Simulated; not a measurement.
Calculated with an electronic-structure code (gas phase, PBE0-D4/def2-TZVP geometries, no zero-point term in ΔE). CCSD(T)/CBS is the MP2 limit (def2-TZVPP, def2-QZVPP) plus CCSD(T) − MP2 in def2-TZVPP, frozen cores. This one scheme is used for every species. Functionals use def2-TZVPP. One conformer a species, not always the lowest.

Consider the cleavage of the Si–Al bond: `[CH3][AlH][SiH2]C` + `BN[SiH3]` → `BN([SiH3])[SiH2]C` + `[CH3][AlH2]`.

`[CH3][AlH][SiH2]C`:

Z-matrix (Å, degrees):
```
C
Al 1 1.956
H 1 1.096 2 110.5
H 1 1.092 2 113.7 3 121.6
H 1 1.096 2 110.3 3 -117.0
Si 2 2.462 1 122.0 3 -122.8
H 2 1.595 1 118.2 3 57.2
C 6 1.886 2 114.1 1 -0.4
H 6 1.496 2 109.7 1 121.9
H 6 1.496 2 109.8 1 -122.8
H 8 1.092 6 110.8 2 -59.9
H 8 1.092 6 111.1 2 179.9
H 8 1.092 6 110.8 2 59.7
```

`BN[SiH3]`:

Z-matrix (Å, degrees):
```
Si
N 1 1.745
H 1 1.487 2 110.4
H 1 1.480 2 107.6 3 -120.5
H 1 1.487 2 110.4 3 119.0
B 2 1.399 1 126.7 3 120.4
H 2 1.011 1 116.7 3 -59.6
H 6 1.198 2 119.6 1 -180.0
H 6 1.198 2 119.0 1 -0.0
```

`BN([SiH3])[SiH2]C`:

Cartesian coordinates in Å:
```
B 1.257 1.298 -0.469
N 0.761 0.043 -0.070
Si 1.594 -0.962 1.094
Si -0.758 -0.505 -0.773
C -2.194 0.487 -0.133
H 0.642 1.940 -1.280
H 2.277 1.727 -0.008
H 2.066 -2.216 0.452
H 2.745 -0.207 1.643
H 0.659 -1.332 2.190
H -0.670 -0.415 -2.253
H -0.902 -1.937 -0.387
H -2.267 0.408 0.954
H -2.079 1.541 -0.394
H -3.132 0.129 -0.565
```

`[CH3][AlH2]`:

Z-matrix (Å, degrees):
```
C
Al 1 1.950
H 1 1.093 2 112.5
H 1 1.093 2 112.6 3 123.1
H 1 1.097 2 109.5 3 -118.4
H 2 1.590 1 120.6 3 29.8
H 2 1.590 1 120.6 3 -151.5
```

```json
{"level": "revPBE-D4", "ΔE (kcal/mol)": "-8.2", "difference from CCSD(T)/CBS": "3.7"}
{"level": "PBE0-D4", "ΔE (kcal/mol)": "-8.2", "difference from CCSD(T)/CBS": "3.7"}
{"level": "r2SCAN0-D4", "ΔE (kcal/mol)": "-10.8", "difference from CCSD(T)/CBS": "1.1"}
{"level": "BHLYP-D4", "ΔE (kcal/mol)": "-13.2", "difference from CCSD(T)/CBS": "-1.3"}
{"level": "ωB97X-V", "ΔE (kcal/mol)": "-11.2", "difference from CCSD(T)/CBS": "0.7"}
{"level": "r2SCANh", "ΔE (kcal/mol)": "-9.9", "difference from CCSD(T)/CBS": "2.0"}
{"level": "BHLYP", "ΔE (kcal/mol)": "-11.3", "difference from CCSD(T)/CBS": "0.6"}
{"level": "CCSD(T)/def2-SVP", "ΔE (kcal/mol)": "-10.4", "difference from CCSD(T)/CBS": "1.5"}
{"level": "HF/def2-QZVPP", "ΔE (kcal/mol)": "-13.6", "difference from CCSD(T)/CBS": "-1.7"}
{"level": "MP2/def2-QZVPP", "ΔE (kcal/mol)": "-14.3", "difference from CCSD(T)/CBS": "-2.4"}
{"level": "CCSD(T)/CBS", "ΔE (kcal/mol)": "-11.9", "difference from CCSD(T)/CBS": "0"}
```

Largest T1 diagnostic among the species: 0.012.

At CCSD(T), def2-SVP lies +1.5 kcal/mol from the extrapolated value and def2-TZVPP +0.3 kcal/mol. From PBE to PBE0 (25 % exact exchange), in def2-TZVPP and without D4, ΔE moves by −1.7 kcal/mol. Leaving LDA and LC-ωPBE aside and taking each functional with its dispersion term where it has one, the values, not all of them listed here, spread over 6.4 kcal/mol, from BHLYP-D4 to PBE-D4. LDA lies −2.6 kcal/mol from PBE without D4.

CCSD(T)/CBS has its own doubt, a few kJ/mol and more with outer-core shells, so smaller differences from it don't rank the levels.

Wall-clock times of runs on species here (7 to 15 atoms): revPBE-D4/def2-TZVPP single point (4 runs), 0.85 to 3.5 s each on 2 to 4 threads, plus one NVIDIA H100 GPU for one of the runs; CCSD(T)/def2-SVP single point (4 runs), 0.55 to 13 s each on 2 to 4 threads; r2SCAN0-D4/def2-TZVPP single point (4 runs), 1.8 to 4.9 s each on 2 to 4 threads, plus one NVIDIA H100 GPU for one of the runs; wB97X-V/def2-TZVPP single point (4 runs), 3.1 to 8.5 s each on 2 to 4 threads, plus one NVIDIA H100 GPU for one of the runs; PBE0-D4/def2-TZVP relaxation (4 runs), 4.3 to 17 s each on 2 to 4 threads, plus one NVIDIA H100 GPU for one of the runs; CCSD(T)/def2-QZVPP single point, 6.2 min on 2 threads. They ran on various AMD EPYC and Arm Neoverse processors (where recorded). Some hosts and some GPUs were shared, and the program was a development build.
